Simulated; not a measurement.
Abstraction of H: C3H4 + SbH2 → C3H3 + SbH3

Gas-phase species: C3H4 (propyne) `C#CC`, singlet; SbH2 `[SbH2]`, doublet; C3H3 (propargyl radical) `[CH]=C=C`, doublet; SbH3 (stibine) `[SbH3]`, singlet. A radical takes H: the energy is the difference in strength between the C–H bond broken and the Sb–H bond made.

Shapes, held fixed at every level: PBE0-D4/def2-TZVP. Programs: an electronic-structure code. The zero-point and thermal change to 298 K, harmonic and unscaled (PBE0-D4/def2-TZVP), is -15.7 kJ/mol.

Task: Estimate ΔH(298 K) of this reaction.

Result: B2PLYP/def2-TZVPP gives ΔH(298 K) = +100.7 kJ/mol; the levels span +80.0 to +104.7. The median of the levels is +89.0. No measured value is set beside it here. Spin contamination: C3H3 (⟨S²⟩ up to 0.96). Open shells run unrestricted. For atoms past krypton def2 sets carry core potentials with scalar relativity. Outer-core shells of Sb are correlated, in sets that cover them unevenly. Core time is wall time times threads, on shared x86 and Arm servers, and rough.

```json
{"level": "HF/def2-SVP", "kind": "Hartree–Fock", "ΔH(298 K) (kJ/mol)": "+89.0", "core time (sum over the molecules)": "–"}
{"level": "PBE-D4/def2-TZVPP", "kind": "GGA", "ΔH(298 K) (kJ/mol)": "+84.7", "core time (sum over the molecules)": "7.7 s"}
{"level": "r2SCAN-D4/def2-TZVPP", "kind": "meta-GGA", "ΔH(298 K) (kJ/mol)": "+80.0", "core time (sum over the molecules)": "16 s"}
{"level": "r2SCAN0-D4/def2-TZVPP", "kind": "global hybrid", "ΔH(298 K) (kJ/mol)": "+87.2", "core time (sum over the molecules)": "15 s"}
{"level": "wB97M-V/def2-TZVPP", "kind": "range-separated hybrid", "ΔH(298 K) (kJ/mol)": "+104.7", "core time (sum over the molecules)": "29 s"}
{"level": "wB97X-V/def2-TZVPP", "kind": "range-separated hybrid", "ΔH(298 K) (kJ/mol)": "+98.0", "core time (sum over the molecules)": "23 s"}
{"level": "B2PLYP/def2-TZVPP", "kind": "double hybrid", "ΔH(298 K) (kJ/mol)": "+100.7", "core time (sum over the molecules)": "29 s"}
```

Cost: 32 timed runs behind this (inputs of 3 to 7 atoms) took 0.3 to 21 s of wall time each (median 1.3 s), on 2 to 4 threads of Arm Neoverse V1 or Arm Neoverse V2 (where recorded). Of these: PBE-D4/def2-TZVPP single point (4 runs), 0.4 to 0.75 s each; r2SCAN-D4/def2-TZVPP single point (4 runs), 0.75 to 1.7 s each; wB97X-V/def2-TZVPP single point (4 runs), 1.1 to 2.4 s each; PBE0-D4/def2-TZVP vibrational analysis (4 runs), 2.1 to 21 s each. Each time covers all that its run computed. Some hosts were shared with other jobs. The program was a development build.
